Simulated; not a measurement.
Values are calculated unless marked as measured or tabulated.
All-electron atom: the mendelevium ion Md53+ in [Kr] 4d10 4f2.

Code: a radial shooting solver on a logarithmic mesh with Libxc functionals. Model: scalar-relativistic Kohn-Sham, r2SCAN, spin-polarised, spherical densities, finite nucleus; open shells are filled with parallel spins first (spin-orbit coupling, left out, can overturn this in heavy ions); meta-GGA in the generalised Kohn-Sham scheme; Fermi nuclear charge, rms radius 5.89 fm (estimated from 0.836 A^(1/3) + 0.57 fm).

Energy parts (Ry):
| part | energy |
|---|---|
| total | -67285.8491 |
| kinetic | 83534.3384 |
| electron-nucleus | -164122.9015 |
| Hartree | 14202.3262 |
| exchange-correlation | -899.6121 |

Orbitals (lengths in bohr, moments of r in powers of bohr; r(90%) holds 90 % of the orbital's charge):
[
 {"orbital": "1s down", "occ.": "1", "eigenvalue (Ry)": "-10951.96", "r(90%)": "0.0221"},
 {"orbital": "1s up", "occ.": "1", "eigenvalue (Ry)": "-10951.96", "r(90%)": "0.0221"},
 {"orbital": "2s up", "occ.": "1", "eigenvalue (Ry)": "-2284.347", "r(90%)": "0.0777"},
 {"orbital": "2s down", "occ.": "1", "eigenvalue (Ry)": "-2284.341", "r(90%)": "0.0777"},
 {"orbital": "2p up", "occ.": "3", "eigenvalue (Ry)": "-1866.003", "r(90%)": "0.0779"},
 {"orbital": "2p down", "occ.": "3", "eigenvalue (Ry)": "-1865.993", "r(90%)": "0.0779"},
 {"orbital": "3s up", "occ.": "1", "eigenvalue (Ry)": "-735.3815", "r(90%)": "0.187"},
 {"orbital": "3s down", "occ.": "1", "eigenvalue (Ry)": "-734.9766", "r(90%)": "0.187"},
 {"orbital": "3p up", "occ.": "3", "eigenvalue (Ry)": "-620.7170", "r(90%)": "0.199"},
 {"orbital": "3p down", "occ.": "3", "eigenvalue (Ry)": "-620.2694", "r(90%)": "0.199"},
 {"orbital": "3d up", "occ.": "5", "eigenvalue (Ry)": "-536.4005", "r(90%)": "0.188"},
 {"orbital": "3d down", "occ.": "5", "eigenvalue (Ry)": "-536.0519", "r(90%)": "0.188"},
 {"orbital": "4s up", "occ.": "1", "eigenvalue (Ry)": "-320.3980", "r(90%)": "0.371"},
 {"orbital": "4s down", "occ.": "1", "eigenvalue (Ry)": "-319.8552", "r(90%)": "0.372"},
 {"orbital": "4p up", "occ.": "3", "eigenvalue (Ry)": "-280.0467", "r(90%)": "0.400"},
 {"orbital": "4p down", "occ.": "3", "eigenvalue (Ry)": "-279.5653", "r(90%)": "0.401"},
 {"orbital": "4d up", "occ.": "5", "eigenvalue (Ry)": "-246.6354", "r(90%)": "0.409"},
 {"orbital": "4d down", "occ.": "5", "eigenvalue (Ry)": "-246.1367", "r(90%)": "0.410"},
 {"orbital": "4f up", "occ.": "2", "eigenvalue (Ry)": "-217.1104", "r(90%)": "0.384"},
 {"orbital": "4f down", "occ.": "0", "eigenvalue (Ry)": "-216.4733", "r(90%)": "0.385"}
]

The highest occupied level is 4f up at -2953.9 eV. The electron density at the nucleus is 1.493e+07 e/bohr^3 (large components only). The spin density at the nucleus is -61.7 e/bohr^3 (1s 0.1, 2s -16.4, 3s -262.0, 4s 216.6). Summed over all electrons, <r^2> = 2.100 bohr^2, which gives a Langevin (diamagnetic) susceptibility term of -1.66 x 10^-6 cm^3/mol. For comparison, the ionisation energy in NIST's Atomic Spectra Database is 2950 eV (theoretical). In exact Kohn-Sham theory the highest level is minus the ionisation energy, but local and semilocal functionals leave it too shallow, through self-interaction and a potential that decays too fast; potentials with the right tail come closer. Spin moment in Bohr magnetons: 2.

Timing: the calculation behind this took 0.2 s of wall time on one thread (processor not recorded).
